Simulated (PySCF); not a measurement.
Method: PBE-D3(BJ)/def2-TZVP // PBE0-D4/def2-TZVP (PySCF). Isolated molecules, 0 K electronic values unless said otherwise. One relaxed conformer stands for a flexible species; it need not be the lowest. Delta-SCF ions had no search for a lower state. 

Reference species (SMILES): `C=C=NC` (neutral, multiplicity 1).

```
Item                                      Value
--------------------------------------  -------
HOMO–LUMO gap                           4.52 eV
vertical ionisation energy (Delta-SCF)  8.76 eV
```

Changed species: `C(C#C)N`.

### Question
What does the change do to the HOMO–LUMO gap and vertical ionisation energy (Delta-SCF)?

### Answer
the HOMO–LUMO gap rises by 1.00 eV, to 5.52 eV; the vertical ionisation energy (Delta-SCF) increases by 0.55 eV, to 9.31 eV.
